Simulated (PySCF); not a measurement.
## Bond curve of EsH

Set-up: PySCF, spin-free X2C with a Gaussian nucleus, basis sets Es cc-pVDZ-X2C, H cc-pVDZ-DK. Energies in eV from Es (5f11 7s2) + H in their ground configurations at the same level. State: quintet, about 11.0 electrons in the 5f shell (Mulliken), real f orbitals that mix terms.

```
R (Å)    PBE0   M06-L  r²SCAN
1.787  -1.036  -0.813  -1.296
1.870  -1.208  -1.006  -1.460
1.953  -1.307  -1.123  -1.552
2.016  -1.344  -1.172  -1.583
2.078  -1.355  -1.195  -1.589
2.140  -1.345  -1.196  -1.574
2.224  -1.305  -1.169  -1.528
2.327  -1.225  -1.103  -1.442
2.452  -1.099  -0.992  -1.310
2.618  -0.908  -0.814  -1.112
```

**Question.** Put a parabola through the three lowest points of the PBE0 curve and estimate Re, k and ωe (reduced mass 1.004 u; 1 eV/Å² = 0.16022 mdyn/Å; ωe = 1302.8·√(k/μ) cm⁻¹).

**Answer.** Through R = 2.016, 2.078, 2.14 Å the second-order coefficient is 2.73 eV/Å², so Re ≈ 2.079 Å, k ≈ 0.875 mdyn/Å and ωe ≈ 1216 cm⁻¹. A polynomial fit of higher order to the unrounded PBE0 energies gives Re = 2.077 Å, k = 0.872 mdyn/Å, ωe = 1214 cm⁻¹; anharmonicity and rounding make the difference.

The higher-order fit for each curve: PBE0: Re = 2.077 Å, ωe = 1214 cm⁻¹, De = 1.36 eV; M06-L: Re = 2.110 Å, ωe = 1172 cm⁻¹, De = 1.20 eV; r²SCAN: Re = 2.062 Å, ωe = 1235 cm⁻¹, De = 1.59 eV.

Spin–orbit coupling is left out, which matters for elements this heavy, above all for dissociation energies. The state is the lowest single determinant that the PBE0 search found; with open d or f shells the true ground state can be another one.
